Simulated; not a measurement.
Species: H₃AlNS, SMILES `[NH2][Al-][SH]` (charge -1, multiplicity 3).

### Question
Give a relaxed geometry from PBE0-D3(BJ)/def2-TZVPD.

### Answer
Several could match; the one computed here: the end point of this relaxation (other conformers can exist; outside a Z-matrix the atoms follow the SMILES, hydrogens last).
Z-matrix (Å, degrees):
```
Al
N 1 1.8423
H 2 1.0098 1 120.54
H 2 1.0100 3 109.26 1 -145.85
S 1 2.3047 2 123.48 3 -74.77
H 5 1.3469 1 100.89 2 87.68
```
